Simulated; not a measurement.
Consider the substitution at a C–C bond: `Cc1ccncc1` + `[OH][Ti]([OH])([F])[F]` → `C[O][Ti]([OH])([F])[F]` + pyridine.

Calculated with an electronic-structure code (gas phase, PBE0-D4/def2-TZVP geometries, no zero-point term in ΔE). CBS: MP2 limit from def2 TZ/QZ plus the TZ coupled-cluster correction, frozen cores. Functionals use def2-TZVPP. For Ti outer-core shells are correlated without core-valence functions, which leaves a few kJ/mol of doubt a bond. Scalar relativity is left out up to krypton. Each species was taken in one conformer, which may not be the lowest.

CCSD(T)/CBS gives +12.1 kcal/mol.

Another level gave +12.0 kcal/mol. Which?
A. HF/def2-TZVPP
B. PBE0/def2-TZVPP
C. MP2/def2-TZVPP
D. B2PLYP/def2-TZVPP

B. PBE0 12.0, B2PLYP 10.6, MP2/def2-TZVPP 13.0, HF/def2-TZVPP 9.4 kcal/mol.

Largest T1 diagnostic among the species: 0.023, so the coupled-cluster value is less sure than usual.

In def2-TZVPP, CCSD(T) changes the Hartree–Fock value by +2.2 kcal/mol (the triples alone add −0.1 kcal/mol) and MP2 changes it by +3.6 kcal/mol. The D4 term adds +0.9 kcal/mol with B3LYP and +0.5 kcal/mol with PBE0; it sums over pairs of atoms, weighted by their polarisabilities, and B3LYP, whose exchange is more repulsive, gets the larger term.

B3LYP here is the variant with VWN-RPA as its local correlation; programs differ in this.

CCSD(T)/CBS has its own doubt, a few kJ/mol and more with outer-core shells, so smaller differences from it don't rank the levels.

Wall-clock times of runs on species here (7 to 14 atoms): PBE0-D4/def2-TZVPP single point (4 runs), 1.9 to 7.5 s each on 2 to 4 threads, plus one NVIDIA H100 GPU for 2 of the runs; PBE0-D4/def2-TZVP vibrational analysis (3 runs), 31 s to 4.3 min each on 2 to 4 threads, plus one NVIDIA H100 GPU for 2 of the runs. They ran on AMD EPYC 7R13 or Arm Neoverse N1. The hosts and some GPUs were shared, so the times are rough. The program was a development build.
